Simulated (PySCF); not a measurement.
Al(H)(F)2(OH2) (AlF2H3O), SMILES O.[F][AlH][F] (of its parts, which are bonded in the computed structure), neutral, multiplicity 1. Atoms are numbered in the order given.

```xyz
7

Al    -0.4603    -0.3613     0.0000
H     -2.0092    -0.5971     0.0000
F      0.4106    -0.6060     1.4199
F      0.4106    -0.6060    -1.4199
O     -0.0517     1.5886     0.0000
H      0.5077     1.7464     0.7808
H      0.5077     1.7464    -0.7808
```
Charge 0, spin multiplicity 1.

Geometry optimised at B3LYP-D3(BJ)/def2-SVP.

The numbers are results of PySCF with PBE/def2-TZVPD, not measurements.

Gas-phase values at a fixed geometry.

- total energy: -519.05293 hartree
- point group: Cs
- highest occupied level: -7.65 eV
- lowest empty level: -1.76 eV
- orbital gap: 5.90 eV
- dipole moment: 3.93 D
- quadrupole, principal values (traceless, Buckingham form, about the centre of nuclear charge): -6.09, -5.26, 11.35 D·Å
- mean static polarisability: 35.5 bohr³ (5.27 Å³)
- polarisability, principal values: 33.9, 34.6, 38.0 bohr³
